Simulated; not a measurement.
Polarisabilities and homonuclear dispersion coefficients (atomic units). Method: scalar-relativistic Kohn-Sham, LB94 model potential, spin-polarised, spherical densities, finite nucleus; open shells are filled with parallel spins first (spin-orbit coupling, left out, can overturn this in heavy ions); Fermi nuclear charge, rms radius of each element as measured or else 0.836 A^(1/3) + 0.57 fm; computed with a radial shooting solver on a logarithmic mesh with Libxc functionals. Response by self-consistent Sternheimer equations with the Hartree and adiabatic LDA kernel, the relativistic mass of each level held fixed and spin-orbit coupling left out. For heavy and open-shell atoms this level of theory can miss by tens of per cent. "Uncoupled" leaves out the induced potential. Quadrupole and octupole values are given only where no p, d or f shell is open.

species	configuration	alpha1 (bohr^3)	alpha1, uncoupled	alpha2 (bohr^5)	alpha3 (bohr^7)	C6	C8	recommended alpha1
Cr	[Ar] 3d5 4s1	50.72	75.24	-	-	366.6	-	83 +/- 12
K+	[Ar]	5.741	8.918	17.88	117.5	24.79	430.8	-
Sm	[Xe] 4f6 6s2	137.3	247.5	-	-	1971	-	192 +/- 20
Ni2+	[Ar] 3d8	2.987	3.777	-	-	8.355	-	-
Db2+	[Rn] 5f14 6d2 7s1	20.65	33.13	-	-	163.3	-	-
Pa	[Rn] 5f2 6d1 7s2	121.9	231.0	-	-	1949	-	154 +/- 20

Recommended values: Schwerdtfeger and Nagle, table of static dipole polarisabilities (2023 update), measured or computed.

Timing: 6 timed runs behind this needed 1.3 to 7.1 s of wall time each (median 3.3 s), on one thread (processor not recorded).
